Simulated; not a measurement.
**Ligand exchange: C4H9Br + LiSH → C4H10S + LiBr**

Species: C4H9Br (1-bromobutane) `CCCCBr`, singlet; LiSH `[Li][SH]`, singlet; C4H10S (1-butanethiol) `CCCCS`, singlet; LiBr, singlet. The partners trade Br for SH: C–Br and Li–SH bonds give way to C–SH and Li–Br.

Shapes, held fixed at every level: PBE0-D4/def2-TZVP. Flexible molecules stand in one conformer, not always the lowest. Programs: an electronic-structure code. The zero-point and thermal change to 298 K, harmonic and unscaled (PBE0-D4/def2-TZVP), is +4.0 kJ/mol.

```json
{"level": "HF/def2-TZVPP", "kind": "Hartree–Fock", "ΔH(298 K) (kJ/mol)": "-108.5", "less CCSD(T)/def2-TZVPP": "-19.2"}
{"level": "PBE-D4/def2-TZVPP", "kind": "GGA", "ΔH(298 K) (kJ/mol)": "-87.4", "less CCSD(T)/def2-TZVPP": "+1.9"}
{"level": "r2SCAN-D4/def2-TZVPP", "kind": "meta-GGA", "ΔH(298 K) (kJ/mol)": "-93.7", "less CCSD(T)/def2-TZVPP": "-4.4"}
{"level": "wB97M-V/def2-TZVPP", "kind": "range-separated hybrid", "ΔH(298 K) (kJ/mol)": "-94.3", "less CCSD(T)/def2-TZVPP": "-5.0"}
{"level": "wB97X-V/def2-TZVPP", "kind": "range-separated hybrid", "ΔH(298 K) (kJ/mol)": "-95.8", "less CCSD(T)/def2-TZVPP": "-6.5"}
{"level": "MP2/def2-SVP", "kind": "perturbation theory", "ΔH(298 K) (kJ/mol)": "-112.1", "less CCSD(T)/def2-TZVPP": "-22.8"}
{"level": "CCSD/def2-SVP", "kind": "coupled cluster or CI", "ΔH(298 K) (kJ/mol)": "-112.0", "less CCSD(T)/def2-TZVPP": "-22.7"}
{"level": "CCSD(T)/def2-TZVPP", "kind": "coupled cluster or CI", "ΔH(298 K) (kJ/mol)": "-89.3", "less CCSD(T)/def2-TZVPP": "0.0"}
```

The highest level, CCSD(T)/def2-TZVPP, gives ΔH(298 K) = -89.3 kJ/mol; the levels span -112.1 to -87.4. The column of differences is taken from that level and isn't an error. No measured value is set beside it here. Relativity is left out for Br. Outer-core shells of Br, Li are correlated in most correlated rows, in sets that cover them unevenly.

Timing: 28 timed runs behind this (inputs of 2 to 15 atoms) took 0.25 s to 18 min of wall time each (median 4.3 s), on 2 to 4 threads of AMD EPYC 7R13 or Arm Neoverse V1 (where recorded), plus one NVIDIA H100 GPU for 7 of the runs. For example: PBE-D4/def2-TZVPP single point (4 runs), 0.45 to 8 s each on 2 to 4 threads, plus one NVIDIA H100 GPU for one of the runs; PBE0-D4/def2-TZVP vibrational analysis (4 runs), 4 s to 4.7 min each on 2 to 4 threads, plus one NVIDIA H100 GPU for one of the runs. Each time covers all that its run computed. Some hosts and some GPUs were shared, and the program was a development build.
